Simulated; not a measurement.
Reaction: H2S2 (SMILES SS) → H2S2 (parent SMILES SS, triplet)
Each species at its own B3LYP-D3(BJ)/def2-TZVP minimum.

Property: adiabatic triplet-singlet gap (electronic), in kJ/mol. Radicals and triplets start from unrestricted determinants; spin-orbit coupling is neglected. Correlated methods leave the cores frozen. No relativity. CBS(X,Y): correlation extrapolated as X^-3, Hartree-Fock from the larger set. A bracket is a step between two methods taken in the basis named. The UHF reference of H2S2 (parent SMILES SS, triplet) is spin-contaminated (<S^2> up to 0.07 over the pure value in the sets run). The determinant of H2S2 (parent SMILES SS, triplet) is a saddle point of the SCF energy; a lower one exists, which strains HF and MP2. The spin of H2S2 (parent SMILES SS, triplet) was assumed.

CCSD(T)/CBS(cc-pV(T+d)Z,cc-pV(Q+d)Z) + [CCSDT(Q) - CCSD(T)]/cc-pV(T+d)Z gives 229.2 kJ/mol.

### Question
What does PBE/def2-TZVPD give here, and how do the other levels compare?

### Answer
PBE gives 187.2 kJ/mol, 42.0 kJ/mol below it. Differences of the others: r2SCAN/def2-TZVPD -40.3; B3LYP/def2-TZVPD -35.2; PBE0/def2-TZVPD -17.3; wB97M-V/def2-TZVPD 11.4; CCSD(T)/CBS(cc-pV(T+d)Z,cc-pV(Q+d)Z) 5.4 kJ/mol.
